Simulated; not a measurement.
`O=C/C=[CH]/[AlH2]` and `CC/C=[CH]/[AlH2]` differ in one atom or group.

PBE0-D4/def2-TZVP geometries, multiplicity 1. Each molecule was computed in one conformer, which needn't be the lowest.

```
                                      property  `O=C/C=[CH]/[AlH2]`
         HOMO–LUMO gap (B3LYP/def2-TZVPP) / eV                 4.42
           HOMO–LUMO gap (PBE/def2-TZVPP) / eV                 2.39
       HOMO–LUMO gap (ωB97M-V/def2-TZVPP) / eV                 9.19
size of the dipole moment (PBE/def2-TZVPP) / D                 1.96
         HOMO energy (ωB97M-V/def2-TZVPP) / eV                -9.94
             HOMO energy (PBE/def2-TZVPP) / eV                -6.01
```

(1) What does the change do to each property? (An estimate is asked.)

Answers

(1) The program gave:
| property | `CC/C=[CH]/[AlH2]` | shift |
| --- | --- | --- |
| HOMO–LUMO gap (B3LYP/def2-TZVPP) / eV | 5.74 | 1.32 |
| HOMO–LUMO gap (PBE/def2-TZVPP) / eV | 4.32 | 1.93 |
| HOMO–LUMO gap (ωB97M-V/def2-TZVPP) / eV | 10.06 | 0.87 |
| size of the dipole moment (PBE/def2-TZVPP) / D | 1.70 | -0.26 |
| HOMO energy (ωB97M-V/def2-TZVPP) / eV | -9.85 | 0.09 |
| HOMO energy (PBE/def2-TZVPP) / eV | -6.60 | -0.59 |

With PBE0 the HOMO falls by 0.08 eV and the LUMO rises by 1.24 eV, so the gap widens by about 1.32 eV. PBE moves the HOMO by -0.59 eV and ωB97M-V by 0.09 eV. Dipoles are sizes alone; their direction can turn.

B3LYP here is the variant with VWN-RPA as its local correlation; programs differ in this.

Positive LUMOs are unbound, so they and the gaps depend on the basis.

Wall times of runs on species here (10 to 14 atoms): PBE0-D4/def2-TZVPP single point (2 runs), 3.4 to 4.2 s each on 2 to 4 threads; B97M-V/def2-TZVPP single point, 11 s on 2 threads; wB97M-V/def2-TZVPP single point (2 runs), 13 to 14 s each on 2 to 4 threads; PBE0-D4/def2-TZVP relaxation (2 runs), 31 to 38 s each on 2 to 4 threads; PBE0-D4/def2-TZVP vibrational analysis, 2.8 min on 2 threads. They ran on AMD EPYC 7B13 or Arm Neoverse V1. The hosts were shared, and the program was a development build.
